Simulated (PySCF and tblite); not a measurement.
Results of a calculation; reference values are marked as such.
**Dynamics report: rearrangement**

System: C7H12F (charge +1), numbered as in [F:1][CH2:2][C+:3]1[CH2:4][CH2:5][CH2:6][CH2:7][CH2:8]1.

Motion: shift of H on C5 from C5 to C3. Level: CAM-B3LYP/pcSseg-1 + D3(BJ), IEF-PCM methanol on PBE0-D3(BJ)/def2-SVP stationary points, with GFN2-xTB thermal terms. Rates follow Eyring's equation with the number of equivalent paths and no tunnelling. Programs: tblite and PySCF.

```tsv
point	symmetry	E(GFN2) kcal/mol	E(DFT) kcal/mol	ZPE change kcal/mol	lowest mode cm⁻¹
start	C1	0.0	0.0	0.00	60
saddle	C1	13.7	13.3	0.10	269i
end	C1	9.6	4.8	-0.59	48
```

* Electronic barrier: 13.3 kcal/mol
* Barrier with zero-point energy: 13.4 kcal/mol
* ΔH‡ (298 K): 12.9 kcal/mol
* ΔS‡ (298 K, symmetry apart): -3.8 cal/(mol K)
* Paths: 1 equivalent path
* End point: a different minimum
* Mean lifetime of the start against this motion at 298 K: 3.2 ms
* Cost: 11 min on 1 thread of Arm Neoverse V2, on a host shared with other jobs (rough), peak memory 1.2 GiB, launched as `OMP_NUM_THREADS=1 python ens_run.py task.json out`

```json
{"T/K": "200", "ΔG‡ kcal/mol": "13.8", "k s⁻¹": "0.0035", "ΔG kcal/mol": "4.2", "k back s⁻¹": "150"}
{"T/K": "250", "ΔG‡ kcal/mol": "13.9", "k s⁻¹": "3.5", "ΔG kcal/mol": "4.2", "k back s⁻¹": "1.8×10⁴"}
{"T/K": "298", "ΔG‡ kcal/mol": "14.1", "k s⁻¹": "311", "ΔG kcal/mol": "4.2", "k back s⁻¹": "4.1×10⁵"}
{"T/K": "350", "ΔG‡ kcal/mol": "14.2", "k s⁻¹": "9870", "ΔG kcal/mol": "4.3", "k back s⁻¹": "4.5×10⁶"}
{"T/K": "400", "ΔG‡ kcal/mol": "14.4", "k s⁻¹": "1.2×10⁵", "ΔG kcal/mol": "4.3", "k back s⁻¹": "2.5×10⁷"}
```

ΔG and ΔG‡ leave out symmetry numbers and mirror images; rates count paths: 1 out, 1 back.

The ion is treated without a counter-ion.
